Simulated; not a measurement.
Pm3+, 58 electrons, occupied as [Kr] 4d10 4f4 5s1 5p6 6p1 (not the ground configuration).

Method: scalar-relativistic Kohn-Sham, exchange-only PBE, spin-polarised, spherical densities, point nucleus; open shells are filled with parallel spins first (spin-orbit coupling, left out, can overturn this in heavy ions); computed with a radial shooting solver on a logarithmic mesh with Libxc functionals.

Energy parts (hartree):
| part | energy |
|---|---|
| total | -10014.0267 |
| kinetic | 10685.0283 |
| electron-nucleus | -24276.3863 |
| Hartree | 3801.4965 |
| exchange | -224.1652 |

Orbitals (lengths in bohr, moments of r in powers of bohr; <r^-3> diverges for s and p1/2):
orbital  occ.  eigenvalue (hartree)   <1/r>  <r^-3>      <r^4>      <r^2>
1s up       1             -1656.048   67.43       -  1.417e-06  0.0007316
1s down     1             -1656.043   67.43       -  1.417e-06  0.0007316
2s up       1             -270.4102   15.59       -  0.0002295    0.01156
2s down     1             -270.4070   15.59       -  0.0002295    0.01156
2p up       3             -241.6213   14.67    9578  0.0001696   0.009261
2p down     3             -241.6181   14.67    9578  0.0001696   0.009261
3s up       1             -60.08204   5.693       -   0.009096    0.07759
3s down     1             -60.02758   5.697       -   0.009072    0.07750
3p up       3             -51.04486   5.372    1964   0.009513    0.07767
3p down     3             -50.99047   5.377    1967   0.009482    0.07756
3d up       5             -38.65645   5.099   267.4   0.007731    0.06574
3d down     5             -38.61389   5.103   267.8   0.007694    0.06560
4s up       1             -13.10490   2.390       -     0.2275     0.3957
4s down     1             -12.96272   2.391       -     0.2268     0.3951
4p up       3             -10.13502   2.202   432.3     0.2976     0.4464
4p down     3              -9.99168   2.203   432.5     0.2965     0.4456
4d up       5              -5.94005   1.933   48.89     0.4785     0.5435
4d down     5              -5.79328   1.935   48.97     0.4771     0.5422
5s up       1              -2.78982  0.9626       -      6.558      2.131
5s down     0              -2.66146  0.9478       -      6.945      2.188
5p up       3              -2.01600  0.8358   69.34      11.37      2.768
5p down     3              -1.90931  0.8174   65.34      12.23      2.869
4f up       4              -1.44631   1.415   6.339      2.521      1.038
4f down     0              -1.29954   1.404   6.278      2.851      1.084
6p up       1              -0.70866  0.3505   13.08      304.2      14.78

The highest occupied level is 6p up at -19.284 eV. The configuration is held as typed, so some empty levels lie below it. Summed over all electrons, <r^2> = 48.23 bohr^2, which gives a Langevin (diamagnetic) susceptibility term of -38.2 x 10^-6 cm^3/mol. The density falls to 0.001 e/bohr^3 at r = 4.45 bohr. Spin moment in Bohr magnetons: 6.

Cost: the calculation behind this took 0.27 s of wall time on one thread (processor not recorded).
